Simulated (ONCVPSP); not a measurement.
## revPBE ONCV dataset for C (Z = 6), fully relativistic all-electron reference.

Input for ONCVPSP 4.0.1:

```
# ATOM AND REFERENCE CONFIGURATION
# atsym  z   nc   nv     iexc    psfile
  C 6.00    0    3  -102130      upf
#
#   n    l    f
    1    0    2.00
    2    0    2.00
    2    1    2.00
#
# PSEUDOPOTENTIAL AND OPTIMIZATION
# lmax
    2
#
#   l,   rc,      ep,       ncon, nbas, qcut
    0    0.60    0.00    3    6   15.30
    1    2.50    0.00    4    7    6.40
    2    2.35    0.38    5    8    4.70
#
# LOCAL POTENTIAL
# lloc, lpopt,  rc(5),   dvloc0
    4    5    0.60    1.00
#
# VANDERBILT-KLEINMAN-BYLANDER PROJECTORs
# l, nproj, debl
    0    2    2.70
    1    2    1.90
    2    1    3.50
#
# MODEL CORE CHARGE
# icmod, fcfact, rcfact
    0    0.00    0.00
#
# LOG DERIVATIVE ANALYSIS
# epsh1, epsh2, depsh
  -12.00    5.00    0.04
#
# OUTPUT GRID
# rlmax, drl
    6.00    0.01
#
# TEST CONFIGURATIONS
# ncnf
    4
# nvcnf
#   n    l    f
    3
    1    0    2.00
    2    0    2.00
    2    1    1.00
#
    3
    1    0    2.00
    2    0    2.00
    2    1    0.00
#
    3
    1    0    2.00
    2    0    1.00
    2    1    0.00
#
    3
    1    0    2.00
    2    0    2.00
    2    1    1.50
#
```

Command:

```bash
oncvpspr.x < C.dat > C.out
```

The program printed (shortened: citation, most of the input echo, consistency checks and plot data are left out):

```
ONCVPSP  (Optimized Norm-Conservinng Vanderbilt PSeudopotential)
relativistic version 4.0.1

#   n    l    f        energy (Ha)
    1    0    2.00    -1.0055516D+01
    2    0    2.00    -5.0648602D-01
    2    1    2.00    -1.9237841D-01    -1.9269571D-01

Reference configufation results
  iterations    26
  all-electron total energy (Ha)   -3.78127766D+01

Begin loop to  construct optimized pseudo wave functions
and semi-local pseudopoentials for all angular momenta

Calculating optimized projector #   1

 for l=   0

    Fraction of norm inside rc  0.958100
    Optimizing pswf for qcut=  15.27 a_B^-1,  ecut= 116.52 Ha
    Residual kinetic energy error=  1.51D-03 Ha

    Energy error per electron        Cutoff
         Ha          eV             Ha
         0.01000     0.27211       98.45
         0.00100     0.02721      142.05

Calculating optimized projector #   2

 for l=   0

    Fraction of norm inside rc  0.036848
    Optimizing pswf for qcut=  15.27 a_B^-1,  ecut= 116.52 Ha
    Residual kinetic energy error=  6.56D-04 Ha

    Energy error per electron        Cutoff
         Ha          eV             Ha
         0.01000     0.27211       85.48
         0.00100     0.02721      111.71
         0.00010     0.00272      207.48
         0.00001     0.00027      367.16

   Wellstate for l =  1  n =  4 kap= -2
     eigenvalue =   1.7076
     asymptotic potential =   2.2076
     half-point radius =  3.9576

Calculating optimized projector #   1

 for l=   1

    Fraction of norm inside rc  0.801269
    Optimizing pswf for qcut=   6.41 a_B^-1,  ecut=  20.53 Ha
    Residual kinetic energy error=  1.04D-08 Ha

    Energy error per electron        Cutoff
         Ha          eV             Ha
         0.01000     0.27211        8.43
         0.00100     0.02721       11.47
         0.00010     0.00272       14.00
         0.00001     0.00027       16.05

Calculating optimized projector #   2

 for l=   1

    Fraction of norm inside rc  0.349306
    Optimizing pswf for qcut=   6.41 a_B^-1,  ecut=  20.53 Ha
    Residual kinetic energy error=  2.01D-06 Ha

    Energy error per electron        Cutoff
         Ha          eV             Ha
         0.01000     0.27211       11.29
         0.00100     0.02721       14.24
         0.00010     0.00272       16.70
         0.00001     0.00027       19.12

   Wellstate for l =  1  n =  4 kap=  1
     eigenvalue =   1.7073

Calculating optimized projector #   1

 for l=   1

    Fraction of norm inside rc  0.801677
    Optimizing pswf for qcut=   6.41 a_B^-1,  ecut=  20.53 Ha
    Residual kinetic energy error=  1.04D-08 Ha

    Energy error per electron        Cutoff
         Ha          eV             Ha
         0.01000     0.27211        8.44
         0.00100     0.02721       11.48
         0.00010     0.00272       14.00
         0.00001     0.00027       16.05

Calculating optimized projector #   2

 for l=   1

    Fraction of norm inside rc  0.349426
    Optimizing pswf for qcut=   6.41 a_B^-1,  ecut=  20.53 Ha
    Residual kinetic energy error=  2.02D-06 Ha

    Energy error per electron        Cutoff
         Ha          eV             Ha
         0.01000     0.27211       11.30
         0.00100     0.02721       14.25
         0.00010     0.00272       16.70
         0.00001     0.00027       19.12

   Wellstate for l =  2  n =  3 kap= -3
     eigenvalue =   0.3800
     asymptotic potential =   0.8800
     half-point radius =  5.0603

Calculating optimized projector #   1

 for l=   2

    Fraction of norm inside rc  0.149727
    Optimizing pswf for qcut=   4.70 a_B^-1,  ecut=  11.07 Ha
    Residual kinetic energy error=  1.36D-05 Ha

    Energy error per electron        Cutoff
         Ha          eV             Ha
         0.01000     0.27211        2.28
         0.00100     0.02721        5.37
         0.00010     0.00272        8.54
         0.00001     0.00027       11.90

   Wellstate for l =  2  n =  3 kap=  2
     eigenvalue =   0.3800

Calculating optimized projector #   1

 for l=   2

    Fraction of norm inside rc  0.149740
    Optimizing pswf for qcut=   4.70 a_B^-1,  ecut=  11.07 Ha
    Residual kinetic energy error=  1.36D-05 Ha

    Energy error per electron        Cutoff
         Ha          eV             Ha
         0.01000     0.27211        2.28
         0.00100     0.02721        5.38
         0.00010     0.00272        8.54
         0.00001     0.00027       11.90

Construct Vanderbilt / Kleinmman-Bylander projectors

B matrix Hermiticity error, ll=  0  kap= -1
   1   2    1.0196D-03

  Orthonormal projector coefficients -2.2728E+01 -8.0232E+00

B matrix Hermiticity error, ll=  1  kap= -2
   1   2   -2.8870D-05

  Orthonormal projector coefficients -4.8577E+00 -6.9368E-01

B matrix Hermiticity error, ll=  1  kap=  1
   1   2   -2.8903D-05

  Orthonormal projector coefficients -4.8349E+00 -6.9450E-01

 Orthonormal scalar projector coefficients, l =  1
 -4.8501E+00 -6.9396E-01 -1.2242E-06 -1.4157E-09

 Orthonormal spin-orbit projector coefficients, l =  1
 -1.6412E-02  1.3431E-03  4.2037E-04 -2.5181E-06

 Orthonormal scalar projector coefficients, l =  2
 -8.3426E+00 -7.5838E-07

 Orthonormal spin-orbit projector coefficients, l =  2
 -7.5185E-02  5.6101E-05

Pseudoatom total energy  -36.772493

Diagnostic tests using Vanderbilt-Kleinman-Bylander pseudopotentials
  relativistic with J = L +/- 1/2 projectors

   l  kap   rcore       rmatch      e in        delta e    norm test   slope test

   0  -1   0.6009248   0.6191702 -10.0555158  -0.0001753   1.0002288   1.0001614
   0  -1   0.6009248   0.6191702  -0.5064860   0.0000166   1.0000477   1.0000596

   1  -2   2.5103687   2.5865890  -0.1923784  -0.0000005   1.0000119   1.0000166
   1   1   2.5103687   2.5865890  -0.1926957  -0.0000001   1.0000130   1.0000132
   1  -2   2.5103687   2.5865890   1.7076216   0.0000061   1.0000383   1.0000383
   1   1   2.5103687   2.5865890   1.7073185   0.0000061   1.0000383   1.0000383

   2  -3   2.3504971   2.4218633   0.3800000   0.0000024   1.0000008   1.0000008
   2   2   2.3504971   2.4218633   0.3799902   0.0000032   1.0000013   1.0000013

Diagnostic tests using Vanderbilt-Kleinman-Bylander pseudopotentials
  relativistic with scalar and spin-orbit non-local projectors

   l  kap   rcore       rmatch      e in        delta e    norm test   slope test

   0  -1   0.6009248   0.6191702 -10.0555158  -0.0001753   1.0002288   1.0001614
   0  -1   0.6009248   0.6191702  -0.5064860   0.0000166   1.0000477   1.0000596

   1  -2   2.5103687   2.5865890  -0.1923784   0.0000000   1.0000112   1.0000176
   1   1   2.5103687   2.5865890  -0.1926957   0.0000003   1.0000122   1.0000137
   1  -2   2.5103687   2.5865890   1.7076216   0.0000066   1.0000384   1.0000384
   1   1   2.5103687   2.5865890   1.7073185   0.0000064   1.0000383   1.0000383

   2  -3   2.3504971   2.4218633   0.3800000  -0.0000117   1.0000062   1.0000062
   2   2   2.3504971   2.4218633   0.3799902   0.0000248   0.9999931   0.9999931

Ghost test for J = L + 1/2

 Testing for bound ghosts
   n   l    E NL Schr. Eq   E Basis Diag.   E Cutoff

   1   0      -10.055691      -10.055264    353.45
   2   0       -0.506469        0.376580    353.45

   2   1       -0.192379       -0.191872     35.29

 Testing for highly-localized positive-energy ghosts
       l    <radius>/rc     E Basis Diag.   E Cutoff

       2        0.430338        1.808925     46.24  WARNING - GHOST(+)

Ghost test for J = L - 1/2

 Testing for bound ghosts
   n   l    E NL Schr. Eq   E Basis Diag.   E Cutoff

   1   0      -10.055691      -10.055264    353.45
   2   0       -0.506469        0.376580    353.45

   2   1       -0.192696       -0.192191     35.29

 Testing for highly-localized positive-energy ghosts
       l    <radius>/rc     E Basis Diag.   E Cutoff

       2        0.645422        1.916382     46.24  WARNING - GHOST(+)

Test configuration 0

   n   l kap    f        eae           eps        diff
   1   0  -1  2.0000  -10.05551581  -10.05569115   -1.75E-04
   2   0  -1  2.0000   -0.50648602   -0.50646941    1.66E-05
   2   1  -2  1.3333   -0.19237841   -0.19237887   -4.59E-07
   2   1   1  0.6667   -0.19269571   -0.19269584   -1.29E-07

    Total energies and differences
      AE_ref= -3.78127766E+01  AE_tst= -3.78127766E+01  dif=  0.00E+00
      PS_ref= -3.67724927E+01  PS_tst= -3.67724927E+01  dif=  0.00E+00
      PSP excitation error=  0.00E+00

Test configuration 1

   n   l kap    f        eae           eps        diff
   1   0  -1  2.0000  -10.60663293  -10.58427579    2.24E-02
   2   0  -1  2.0000   -0.94791334   -0.94516560    2.75E-03
   2   1  -2  0.6667   -0.62249750   -0.61647746    6.02E-03
   2   1   1  0.3333   -0.62292185   -0.61688561    6.04E-03

    Total energies and differences
      AE_ref= -3.78127766E+01  AE_tst= -3.74155787E+01  dif=  3.97E-01
      PS_ref= -3.67724927E+01  PS_tst= -3.63774241E+01  dif=  3.95E-01
      PSP excitation error=  2.13E-03

Test configuration 2

   n   l kap    f        eae           eps        diff
   1   0  -1  2.0000  -11.34600350  -11.26916713    7.68E-02
   2   0  -1  2.0000   -1.48484661   -1.46990615    1.49E-02
   2   1  -2  0.0000   -1.16332107   -1.16332107    0.00E+00
   2   1   1  0.0000   -1.16387508   -1.16387508    0.00E+00

    Total energies and differences
      AE_ref= -3.78127766E+01  AE_tst= -3.65307858E+01  dif=  1.28E+00
      PS_ref= -3.67724927E+01  PS_tst= -3.55078763E+01  dif=  1.26E+00
      PSP excitation error=  1.74E-02

Test configuration 3

   n   l kap    f        eae           eps        diff
   1   0  -1  2.0000  -12.20574525  -12.11181825    9.39E-02
   2   0  -1  1.0000   -2.06167128   -2.04239250    1.93E-02
   2   1  -2  0.0000   -1.76218200   -1.76218200    0.00E+00
   2   1   1  0.0000   -1.76288453   -1.76288453    0.00E+00

    Total energies and differences
      AE_ref= -3.78127766E+01  AE_tst= -3.47590526E+01  dif=  3.05E+00
      PS_ref= -3.67724927E+01  PS_tst= -3.37532840E+01  dif=  3.02E+00
      PSP excitation error=  3.45E-02

Test configuration 4

   n   l kap    f        eae           eps        diff
   1   0  -1  2.0000  -10.30590202  -10.29801842    7.88E-03
   2   0  -1  2.0000   -0.71331983   -0.71266706    6.53E-04
   2   1  -2  1.0000   -0.39191824   -0.39023107    1.69E-03
   2   1   1  0.5000   -0.39228654   -0.39059341    1.69E-03

    Total energies and differences
      AE_ref= -3.78127766E+01  AE_tst= -3.76680438E+01  dif=  1.45E-01
      PS_ref= -3.67724927E+01  PS_tst= -3.66280974E+01  dif=  1.44E-01
      PSP excitation error=  3.38E-04
```

The run took about 4.8 s on one core of a shared server CPU.
